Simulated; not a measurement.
Coupled-cluster diagnostics for (Me2Al-mu-H)2 (C4H14Al2).

Geometry of the singlet (PBE0-D4/def2-SVP):

```xyz
20

Al    0.8655    0.1055   -0.9752
Al   -0.8650   -0.1061    0.9758
C     2.1919    1.5331   -0.8053
C     0.6834   -1.1813   -2.4371
C    -0.6830    1.1808    2.4376
C    -2.1925   -1.5325    0.8047
H    -0.7136    0.7300   -0.5537
H     0.7143   -0.7301    0.5544
H     3.2176    1.1276   -0.8016
H     2.1292    2.2391   -1.6504
H     2.0637    2.1152    0.1213
H     0.5119   -0.6711   -3.3998
H     1.5982   -1.7864   -2.5532
H    -0.1553   -1.8780   -2.2787
H     0.1506    1.8831    2.2752
H    -1.6013    1.7800    2.5597
H    -0.5028    0.6704    3.3990
H    -2.0628   -2.1152   -0.1214
H    -2.1322   -2.2381    1.6503
H    -3.2178   -1.1260    0.7985
```

Correlated methods freeze 14 core orbitals.

Task: Estimate the CCSD(T) correlation energy, the shares of MP2 and (T), T1 and the reference's ⟨S²⟩ for: charge 0, singlet, own geometry in def2-SVP; and the rough time on 4 threads of Arm Neoverse V2 on a shared host.

Result: 
| state | basis | correlation (eV) | MP2 share (%) | (T) share (%) | T1 | ⟨S²⟩ (pure) | wall time |
| --- | --- | --- | --- | --- | --- | --- | --- |
| charge 0, singlet, own geometry | def2-SVP | -23.253 | 86.5 | 2.7 | 0.009 | 0.00 (0.00) | 29 s |
Customary marks for T1 are 0.02 (closed shells), 0.045 (open shells) and about 0.05 (3d metals). T1 stays under 0.02 throughout.
